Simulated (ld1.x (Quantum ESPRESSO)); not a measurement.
# Pseudopotential generation for americium: PAW, BP86, fully relativistic.

The input file (ld1.x (Quantum ESPRESSO) 7.5):

```
&input
   title='Am', zed=95., rel=2, dft='BP', iswitch=3,
   config='[Rn] 5f7 6d0 7s2 7p0', rel_dist='average',
   nld=7, rlderiv=3.35, eminld=-6.0, emaxld=5.0, deld=0.02
 /
 &inputp
   pseudotype=3, lpaw=.true., tm=.true., lloc=-1, rcloc=1.60,
   nlcc=.true., new_core_ps=.true., rcore=0.85,
   which_augfun='BESSEL', rmatch_augfun=1.35,
   file_pseudopw='Am.UPF', file_wfcaegen='ae.wfc', file_wfcncgen='nc.wfc', file_beta='beta', file_chi='chi', file_wfcusgen='us.wfc'
 /
8
6S  1  0   2.00   0.00  1.75  1.90  0.0
7S  2  0   2.00   0.00  1.75  1.90  0.0
6P  2  1   6.00   0.00  2.30  2.70  0.0
7P  3  1   0.00   0.00  2.30  2.70  0.0
6D  3  2   0.00   0.00  2.30  3.10  0.0
6D  3  2   0.00   0.40  2.30  3.10  0.0
5F  4  3   7.00   0.00  1.20  1.65  0.0
5F  4  3   0.00   2.60  1.20  1.65  0.0
 &test
   configts(1)='5f7 6s2 6p6 6d0 7s2 7p0'
 /
```

Command:

```bash
ld1.x < Am.in > Am.out
```

Output (shortened: banner, matrices, multipoles, cross overlaps and the repeated all-electron block are left out):

```
Program LD1 v.7.5
 classical turning point too close to mesh           7           0          -1
 classical turning point too close to mesh           7           1           1
 classical turning point too close to mesh           7           1          -2
 classical turning point too close to mesh           5           3           3
 classical turning point too close to mesh           5           3          -4
 classical turning point too close to mesh           6           2           2
 classical turning point too close to mesh           6           2          -3
 classical turning point too close to mesh           7           1           1
 classical turning point too close to mesh           7           1          -2
 state nlj           5           3   2.5000000000000000       not converged
 state nlj           5           3   3.5000000000000000       not converged
 state nlj           6           2   1.5000000000000000       not converged
 state nlj           6           2   2.5000000000000000       not converged
 state nlj           7           1   1.5000000000000000       not converged
 state nlj           5           3   2.5000000000000000       not converged
 state nlj           5           3   3.5000000000000000       not converged
 state nlj           6           2   1.5000000000000000       not converged
 state nlj           6           2   2.5000000000000000       not converged
 state nlj           7           1   1.5000000000000000       not converged
 classical turning point too close to mesh           7           1           1
     --------------------------- All-electron run ----------------------------

     Am
     dirac relativistic calculation

     atomic number is 95.00
     dft =BP   lsd =0 sic =0 latt =0  beta=0.20 tr2=1.0E-14
     Exchange-correlation= BP
                           (   1   1   1   1   0   0   0)
     mesh =1293 r(mesh) =  99.09937 a.u. xmin = -7.00 dx = 0.01250
     1 Ry =  13.60569312 eV, c = 137.03599908

     n l j   nl                  e(Ry)          e(Ha)          e(eV)
     Spin orbit split results
     1 0 0.5 1S 1( 2.00)     -9213.0067     -4606.5033   -125349.3416
     2 0 0.5 2S 1( 2.00)     -1741.6259      -870.8129    -23696.0272
     2 1 0.5 2P 1( 2.00)     -1680.5256      -840.2628    -22864.7159
     2 1 1.5 2P 1( 4.00)     -1349.7463      -674.8731    -18364.2339
     3 0 0.5 3S 1( 2.00)      -444.0677      -222.0339     -6041.8494
     3 1 0.5 3P 1( 2.00)      -416.3980      -208.1990     -5665.3829
     3 1 1.5 3P 1( 4.00)      -339.5304      -169.7652     -4619.5459
     4 0 0.5 4S 1( 2.00)      -115.1925       -57.5963     -1567.2743
     4 1 0.5 4P 1( 2.00)      -102.6278       -51.3139     -1396.3228
     4 1 1.5 4P 1( 4.00)       -82.2641       -41.1321     -1119.2604
     3 2 1.5 3D 1( 4.00)      -296.4974      -148.2487     -4034.0529
     3 2 2.5 3D 1( 6.00)      -281.2076      -140.6038     -3826.0240
     5 0 0.5 5S 1( 2.00)       -25.8465       -12.9233      -351.6597
     5 1 0.5 5P 1( 2.00)       -20.8572       -10.4286      -283.7764
     5 1 1.5 5P 1( 4.00)       -15.8491        -7.9245      -215.6379
     4 2 1.5 4D 1( 4.00)       -62.5023       -31.2511      -850.3866
     4 2 2.5 4D 1( 6.00)       -58.8020       -29.4010      -800.0415
     6 0 0.5 6S 1( 2.00)        -3.7262        -1.8631       -50.6978
     5 2 1.5 5D 1( 4.00)        -8.5864        -4.2932      -116.8245
     5 2 2.5 5D 1( 6.00)        -7.8418        -3.9209      -106.6936
     4 3 2.5 4F 1( 6.00)       -32.7976       -16.3988      -446.2336
     4 3 3.5 4F 1( 8.00)       -31.8067       -15.9034      -432.7523
     6 1 0.5 6P 1( 2.00)        -2.2850        -1.1425       -31.0895
     6 1 1.5 6P 1( 4.00)        -1.5064        -0.7532       -20.4952
     5 3 2.5 5F 1( 3.00)        -0.2358        -0.1179        -3.2088
     5 3 3.5 5F 1( 4.00)        -0.1512        -0.0756        -2.0572
     6 2 1.5 6D 1( 0.00)        -0.1178        -0.0589        -1.6029
     6 2 2.5 6D 1( 0.00)        -0.0876        -0.0438        -1.1921
     7 0 0.5 7S 1( 2.00)        -0.2981        -0.1491        -4.0565
     7 1 0.5 7P 1( 0.00)        -0.1067        -0.0533        -1.4515
     7 1 1.5 7P 1( 0.00)        -0.0654        -0.0327        -0.8898
     Averaged results
     1 0     1S 1( 2.00)     -9213.0067     -4606.5033   -125349.3416
     2 0     2S 1( 2.00)     -1741.6259      -870.8129    -23696.0272
     2 1     2P 1( 6.00)     -1460.0061      -730.0030    -19864.3946
     3 0     3S 1( 2.00)      -444.0677      -222.0339     -6041.8494
     3 1     3P 1( 6.00)      -365.1529      -182.5764     -4968.1582
     4 0     4S 1( 2.00)      -115.1925       -57.5963     -1567.2743
     4 1     4P 1( 6.00)       -89.0520       -44.5260     -1211.6145
     3 2     3D 1(10.00)      -287.3235      -143.6618     -3909.2356
     5 0     5S 1( 2.00)       -25.8465       -12.9233      -351.6597
     5 1     5P 1( 6.00)       -17.5185        -8.7592      -238.3508
     4 2     4D 1(10.00)       -60.2821       -30.1410      -820.1795
     6 0     6S 1( 2.00)        -3.7262        -1.8631       -50.6978
     5 2     5D 1(10.00)        -8.1397        -4.0698      -110.7460
     4 3     4F 1(14.00)       -32.2314       -16.1157      -438.5300
     6 1     6P 1( 6.00)        -1.7659        -0.8830       -24.0266
     5 3     5F 1( 7.00)        -0.1875        -0.0937        -2.5507
     6 2     6D 1( 0.00)        -0.0997        -0.0498        -1.3564
     7 0     7S 1( 2.00)        -0.2981        -0.1491        -4.0565
     7 1     7P 1( 0.00)        -0.0792        -0.0396        -1.0770

     final scf error:  3.6E-15 reached in  39 iterations

     Etot =  -61047.840608 Ry,  -30523.920304 Ha, -830598.185139 eV

     Ekin =   76368.573453 Ry,   38184.286727 Ha, 1039047.374644 eV
     Encl = -159056.869408 Ry,  -79528.434704 Ha,-2164078.954270 eV
     Eh   =   22663.630181 Ry,   11331.815090 Ha,  308354.397294 eV
     Exc  =   -1023.174834 Ry,    -511.587417 Ha,  -13921.002808 eV

     normalization and overlap integrals

     s(1S/1S) =  1.000000  <r> =   0.0130  <r2> =    0.0002  r(max) =   0.0076
     s(2S/2S) =  1.000000  <r> =   0.0537  <r2> =    0.0035  r(max) =   0.0460
     s(2P/2P) =  1.000000  <r> =   0.0433  <r2> =    0.0024  r(max) =   0.0332
     s(2P/2P) =  1.000000  <r> =   0.0540  <r2> =    0.0036  r(max) =   0.0422
     s(3S/3S) =  1.000000  <r> =   0.1401  <r2> =    0.0226  r(max) =   0.1298
     s(3P/3P) =  1.000000  <r> =   0.1314  <r2> =    0.0203  r(max) =   0.1205
     s(3P/3P) =  1.000000  <r> =   0.1505  <r2> =    0.0264  r(max) =   0.1382
     s(4S/4S) =  1.000000  <r> =   0.3036  <r2> =    0.1042  r(max) =   0.2890
     s(4P/4P) =  1.000000  <r> =   0.3014  <r2> =    0.1036  r(max) =   0.2854
     s(4P/4P) =  1.000000  <r> =   0.3388  <r2> =    0.1304  r(max) =   0.3194
     s(3D/3D) =  1.000000  <r> =   0.1295  <r2> =    0.0197  r(max) =   0.1076
     s(3D/3D) =  1.000000  <r> =   0.1351  <r2> =    0.0213  r(max) =   0.1118
     s(5S/5S) =  1.000000  <r> =   0.6264  <r2> =    0.4388  r(max) =   0.5967
     s(5P/5P) =  1.000000  <r> =   0.6493  <r2> =    0.4736  r(max) =   0.6118
     s(5P/5P) =  1.000000  <r> =   0.7291  <r2> =    0.5968  r(max) =   0.6846
     s(4D/4D) =  1.000000  <r> =   0.3342  <r2> =    0.1287  r(max) =   0.3076
     s(4D/4D) =  1.000000  <r> =   0.3451  <r2> =    0.1370  r(max) =   0.3194
     s(6S/6S) =  1.000000  <r> =   1.3880  <r2> =    2.1550  r(max) =   1.2632
     s(5D/5D) =  1.000000  <r> =   0.8090  <r2> =    0.7436  r(max) =   0.7380
     s(5D/5D) =  1.000000  <r> =   0.8371  <r2> =    0.7962  r(max) =   0.7566
     s(4F/4F) =  1.000000  <r> =   0.3313  <r2> =    0.1282  r(max) =   0.2681
     s(4F/4F) =  1.000000  <r> =   0.3367  <r2> =    0.1322  r(max) =   0.2749
     s(6P/6P) =  1.000000  <r> =   1.5579  <r2> =    2.7362  r(max) =   1.3787
     s(6P/6P) =  1.000000  <r> =   1.8262  <r2> =    3.7741  r(max) =   1.5819
     s(5F/5F) =  1.000000  <r> =   1.3403  <r2> =    2.3087  r(max) =   0.9475
     s(5F/5F) =  1.000000  <r> =   1.4082  <r2> =    2.6083  r(max) =   0.9715
     s(6D/6D) =  1.000000  <r> =   3.4643  <r2> =   14.8572  r(max) =   2.3599
     s(6D/6D) =  1.000000  <r> =   3.8163  <r2> =   18.1567  r(max) =   2.5437
     s(7S/7S) =  1.000000  <r> =   4.0491  <r2> =   18.5947  r(max) =   3.4336
     s(7P/7P) =  1.000000  <r> =   5.4495  <r2> =   34.2151  r(max) =   4.4643
     s(7P/7P) =  1.000000  <r> =   6.5079  <r2> =   49.0830  r(max) =   5.3181

     ------------------------ End of All-electron run ------------------------

     --------------------- Generating PAW atomic setup --------------------

      Generating local potential from pseudized AE potential:
      Matching radius rcloc =   1.6000

      Local pseudo, rcloc= 1.602 Estimated cut-off energy=     9.83 Ry

      Computing core charge for nlcc:

       r > 0.86 : true rho core
      Core charge pseudized with two Bessel functions
      Integrated core pseudo-charge :  30.19

     Fully relativistic calculation: |psi|^2

     Wfc 6S LC norm =  0.99967058 SC norm =  0.00032941 missing  0.00000001
     Speed at rcutus      0.560 a.u.,  v/c =  0.004090,  (v/c)^2 = -0.00001672

     Wfc 7S LC norm =  0.99996574 SC norm =  0.00003254 missing  0.00000172
     Speed at rcutus      0.259 a.u.,  v/c =  0.001890,  (v/c)^2 =  0.00000357

     Wfc 6P LC norm =  0.99974049 SC norm =  0.00025949 missing  0.00000003
     Speed at rcutus      0.305 a.u.,  v/c =  0.002226,  (v/c)^2 = -0.00000496

     Wfc 6P LC norm =  0.99981223 SC norm =  0.00018750 missing  0.00000027
     Speed at rcutus      0.255 a.u.,  v/c =  0.001864,  (v/c)^2 = -0.00000347

     Wfc 7P LC norm =  0.99998267 SC norm =  0.00001702 missing  0.00000031
     Speed at rcutus      0.281 a.u.,  v/c =  0.002053,  (v/c)^2 =  0.00000421

     Wfc 7P LC norm =  0.99998758 SC norm =  0.00001058 missing  0.00000184
     Speed at rcutus      0.136 a.u.,  v/c =  0.000992,  (v/c)^2 =  0.00000098

     Wfc 6D LC norm =  0.99994743 SC norm =  0.00005247 missing  0.00000010
     Speed at rcutus      0.446 a.u.,  v/c =  0.003255,  (v/c)^2 =  0.00001059

     Wfc 6D LC norm =  0.99995711 SC norm =  0.00003917 missing  0.00000372
     Speed at rcutus      0.445 a.u.,  v/c =  0.003248,  (v/c)^2 =  0.00001055

     Wfc 5F LC norm =  0.99963446 SC norm =  0.00036554 missing  0.00000000
     Speed at rcutus      1.251 a.u.,  v/c =  0.009126,  (v/c)^2 =  0.00008329

     Wfc 5F LC norm =  0.99965728 SC norm =  0.00034228 missing  0.00000044
     Speed at rcutus      1.283 a.u.,  v/c =  0.009365,  (v/c)^2 =  0.00008770
      Wfc-us  6S rcutus= 1.908  Estimated cut-off energy=    14.64 Ry
      Wfc-us  7S rcutus= 1.908  Estimated cut-off energy=    27.31 Ry
      Wfc-us  6P rcutus= 2.708  Estimated cut-off energy=    11.95 Ry
      Wfc-us  6P rcutus= 2.708  Estimated cut-off energy=    11.55 Ry
      Wfc-us  7P rcutus= 2.708  Estimated cut-off energy=    22.24 Ry
      Wfc-us  7P rcutus= 2.708  Estimated cut-off energy=    20.84 Ry
      Wfc-us  6D rcutus= 3.068  Estimated cut-off energy=    12.02 Ry
      Wfc-us  6D rcutus= 3.068  Estimated cut-off energy=    11.93 Ry
      Wfc-us  6D rcutus= 3.068  Estimated cut-off energy=    14.25 Ry
      Wfc-us  6D rcutus= 3.068  Estimated cut-off energy=    13.64 Ry
      Wfc-us  5F rcutus= 1.642  Estimated cut-off energy=    58.69 Ry
      Wfc-us  5F rcutus= 1.642  Estimated cut-off energy=    58.53 Ry
      Wfc-us  5F rcutus= 1.642  Estimated cut-off energy=    96.66 Ry
      Wfc-us  5F rcutus= 1.642  Estimated cut-off energy=    95.29 Ry

     Required augmentation: BESSEL   radius:    1.350000
     Suggested rho cutoff for augmentation:  83.40 Ry

     Estimated PAW energy =-1161.593384 Ryd

     ------------------- End of pseudopotential generation -------------------

 classical turning point too close to mesh           7           0          -1
 classical turning point too close to mesh           7           1           1
 classical turning point too close to mesh           7           1          -2
 classical turning point too close to mesh           5           3           3
 classical turning point too close to mesh           5           3          -4
 classical turning point too close to mesh           6           2           2
 classical turning point too close to mesh           6           2          -3
 classical turning point too close to mesh           7           1           1
 classical turning point too close to mesh           7           1          -2
 state nlj           5           3   2.5000000000000000       not converged
 state nlj           5           3   3.5000000000000000       not converged
 state nlj           6           2   1.5000000000000000       not converged
 state nlj           6           2   2.5000000000000000       not converged
 state nlj           7           1   1.5000000000000000       not converged
 state nlj           5           3   2.5000000000000000       not converged
 state nlj           5           3   3.5000000000000000       not converged
 state nlj           6           2   1.5000000000000000       not converged
 state nlj           6           2   2.5000000000000000       not converged
 state nlj           7           1   1.5000000000000000       not converged
 classical turning point too close to mesh           7           1           1
     Computing logarithmic derivative in   3.36993
     Computing logarithmic derivative in   3.36993
     Computing the partial wave expansion
     R is outside the sphere for l=    0 j= 0.50
     R is outside the sphere for l=    0 j= 0.50
     R is outside the sphere for l=    1 j= 0.50
     R is outside the sphere for l=    1 j= 0.50
     R is outside the sphere for l=    1 j= 1.50
     R is outside the sphere for l=    1 j= 1.50
     R is outside the sphere for l=    2 j= 1.50
     R is outside the sphere for l=    2 j= 1.50
     R is outside the sphere for l=    2 j= 2.50
     R is outside the sphere for l=    2 j= 2.50
     R is outside the sphere for l=    3 j= 2.50
     R is outside the sphere for l=    3 j= 2.50
     R is outside the sphere for l=    3 j= 3.50
     R is outside the sphere for l=    3 j= 3.50

     ---------------------- Testing the pseudopotential ----------------------

     Am
     dirac relativistic calculation

     atomic number is 95.00   valence charge is 17.00
     dft = SLA  PZ   B88  P86   lsd =0 sic =0 latt =0  beta=0.20 tr2=1.0E-14
     mesh =1293 r(mesh) =  99.09937 xmin = -7.00 dx = 0.01250

     n l  j  nl             e AE (Ry)       e PS (Ry)    De AE-PS (Ry)
     4 3 2.5 5F   1( 3.00)       -0.23584       -0.23583       -0.00001
     4 3 3.5 5F   1( 4.00)       -0.15120       -0.15120        0.00000
     1 0 0.5 6S   1( 2.00)       -3.72622       -3.72622        0.00000
     2 1 0.5 6P   1( 2.00)       -2.28504       -2.28504        0.00000
     2 1 1.5 6P   1( 4.00)       -1.50637       -1.50637        0.00000
     3 2 1.5 6D   1( 0.00)       -0.11781       -0.11781        0.00000
     3 2 2.5 6D   1( 0.00)       -0.08762       -0.08762        0.00000
     2 0 0.5 7S   1( 2.00)       -0.29815       -0.29814       -0.00000
     3 1 0.5 7P   1( 0.00)       -0.10668       -0.10668        0.00000
     3 1 1.5 7P   1( 0.00)       -0.06540       -0.06540        0.00000

     eps = 9.3E-16  iter = 10

     Etot =  -61047.840608 Ry,  -30523.920304 Ha, -830598.185139 eV
     Etotps = -1161.593370 Ry,    -580.796685 Ha,  -15804.282928 eV

     Ekin =     355.999717 Ry,     177.999858 Ha,    4843.622898 eV
     Encl =    -646.347148 Ry,    -323.173574 Ha,   -8794.000950 eV
     Ehrt =     151.928956 Ry,      75.964478 Ha,    2067.098754 eV
     Ecxc =   -1023.174895 Ry,    -511.587447 Ha,  -13921.003630 eV
     (Ecc =     -98.722513 Ry,     -49.361257 Ha,   -1343.188223 eV)

     ---------------------- End of pseudopotential test ----------------------
```

Generation and configuration tests took about 2.9 s on one core of a shared server CPU.
